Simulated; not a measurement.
Two members of one family (C nanocrystals, hexagonal, H-capped), computed with an electronic-structure code in the gas phase. Binding counts from free atoms in the multiplicity of their measured ground term, without zero-point energy. The structures are stationary points that may keep the symmetry of their start.

First: C24H30 (singlet, charge 0, PBE-D4/def2-SVP geometry).

Cartesian coordinates in Å:
```
C 1.0670 2.4569 1.1149
C 2.1332 1.6664 1.9214
C -0.9039 2.2992 -0.5271
C -0.7419 2.0468 -2.0371
C 0.1822 1.5055 0.2942
C 1.0831 0.6752 -0.6564
C 1.9828 0.1617 1.6535
C 2.1584 -0.1289 0.1535
C -0.8823 0.5379 -2.3050
C 0.2038 -0.2778 -1.5054
C 1.1097 -1.0805 -2.4545
C 2.0051 -1.6272 -0.1525
C 2.1767 -1.8790 -1.6572
C -2.3233 1.8640 -0.1212
C -0.4938 0.4930 1.2541
C 0.5788 -0.3108 2.0659
C -2.4716 0.3534 -0.3802
C -2.3022 0.1100 -1.8910
C -1.4053 -0.4639 0.4420
C -0.4728 -1.2554 -0.5100
C 0.3896 -1.8141 1.8025
C 0.6001 -2.0615 0.2991
C -2.0811 -1.4485 1.4100
C -1.0230 -2.2497 2.2165
H 1.5459 3.1838 0.4252
H 0.4169 3.0541 1.7913
H 3.1578 1.9891 1.6431
H 2.0301 1.8590 3.0089
H -0.7790 3.3830 -0.3205
H 0.2306 2.4310 -2.4058
H -1.5240 2.6019 -2.5967
H 1.6114 1.3715 -1.3395
H 2.7463 -0.4027 2.2305
H 3.1742 0.1979 -0.1575
H -0.7417 0.3422 -3.3892
H 1.5892 -0.3779 -3.1693
H 0.4758 -1.7592 -3.0643
H 2.7695 -2.2002 0.4166
H 3.2018 -1.5855 -1.9652
H 2.0889 -2.9667 -1.8609
H -3.0731 2.4235 -0.7212
H -2.5316 2.1118 0.9382
H -1.1247 1.0553 1.9729
H 0.4406 -0.1180 3.1518
H -3.4854 0.0251 -0.0675
H -3.0525 0.7060 -2.4541
H -2.4943 -0.9493 -2.1507
H -1.0872 -1.9765 -1.0871
H 1.1470 -2.3879 2.3802
H 0.4783 -3.1465 0.0949
H -2.7531 -0.8791 2.0878
H -2.7373 -2.1293 0.8258
H -1.1523 -2.0894 3.3067
H -1.1371 -3.3397 2.0455
```

```tsv
level	HOMO (eV)	LUMO (eV)	gap (eV)	binding per atom (eV)
PBE-D4/def2-SVP	-5.55	0.20	5.76	4.98
PBE-D4/def2-TZVP	-5.55	-0.25	5.31	4.90
PBE0-D4/def2-SVP	-6.77	1.06	7.83	4.93
PBE0-D4/def2-TZVP	-6.72	0.55	7.27	4.84
```

Second: C28H34 (singlet, charge 0, PBE-D4/def2-SVP geometry).

```xyz
62

C    -2.226    1.432    2.248
C    -1.059    2.418    2.156
C    -1.256    2.838   -0.357
C    -0.343    2.337    0.796
C    -1.784    0.009    1.872
C    -0.787   -0.561    2.925
C    -2.120    0.465   -0.659
C    -1.529    1.712   -1.355
C    -1.132   -0.033    0.462
C     0.130    0.889    0.479
C     0.560   -0.879    2.274
C     1.145    0.353    1.555
C    -0.212    1.303   -2.039
C     0.805    0.832   -0.938
C     2.085    1.686   -0.952
C     2.486    0.005    0.886
C     3.054    1.238    0.172
C    -2.379   -0.627   -1.708
C    -0.665   -1.481    0.159
C     0.353   -1.989    1.235
C    -1.042   -1.031   -2.346
C    -0.483    0.203   -3.074
C    -0.031   -1.543   -1.252
C     1.223   -0.635   -1.203
C     1.674   -2.384    0.558
C     2.241   -1.130   -0.122
C     0.411   -2.987   -1.545
C     1.424   -3.486   -0.480
H    -2.653    1.432    3.274
H    -3.052    1.761    1.583
H    -1.415    3.457    2.322
H    -0.333    2.218    2.973
H    -2.215    3.227    0.045
H    -0.780    3.687   -0.892
H     0.559    2.982    0.858
H    -2.687   -0.642    1.832
H    -0.646    0.161    3.756
H    -1.193   -1.485    3.388
H    -3.088    0.746   -0.193
H    -2.244    2.063   -2.131
H     1.283   -1.227    3.045
H     1.333    1.148    2.308
H     0.209    2.196   -2.553
H     1.829    2.761   -0.858
H     2.556    1.576   -1.952
H     3.199   -0.342    1.666
H     3.203    2.052    0.913
H     4.058    1.002   -0.239
H    -3.068   -0.240   -2.489
H    -2.889   -1.501   -1.253
H    -1.554   -2.143    0.180
H    -0.066   -2.881    1.748
H    -1.213   -1.847   -3.080
H    -1.224    0.566   -3.819
H     0.432   -0.045   -3.648
H     1.723   -0.674   -2.191
H     2.389   -2.744    1.330
H     3.205   -1.390   -0.611
H    -0.490   -3.636   -1.576
H     0.854   -3.022   -2.563
H     1.044   -4.395    0.032
H     2.387   -3.774   -0.953
```

What does the change do? Estimate second minus first.


```
            level  Δ HOMO (eV)  Δ LUMO (eV)  Δ gap (eV)  Δ binding per atom (eV)
  PBE-D4/def2-SVP         0.12         0.08       -0.04                     0.04
 PBE-D4/def2-TZVP         0.12         0.08       -0.04                     0.04
 PBE0-D4/def2-SVP         0.14         0.09       -0.05                     0.04
PBE0-D4/def2-TZVP         0.13         0.08       -0.05                     0.04
```

Wall time of the runs with 54 to 62 atoms in the input: PBE-D4/def2-TZVP single point (4 runs), 6.5 to 40 s each; PBE-D4/def2-SVP single point (5 runs), 4.2 to 23 s each; PBE0-D4/def2-SVP single point (5 runs), 4.6 to 23 s each; PBE0-D4/def2-TZVP single point (5 runs), 7.5 to 70 s each; PBE-D4/def2-SVP relaxation (2 runs), 19 to 35 s each. They ran on one NVIDIA H100 GPU, with 2 threads of AMD EPYC 7R13. Launch command of the longest: `dft run in.yaml --threads 2 --pin off --events-out ev --progress --plain --max-ram 20480MiB --backend cuda --devices 0, --max-vram 18GiB`. This isn't a like-for-like benchmark. The hosts and some GPUs were shared with other jobs. The program was a development build.
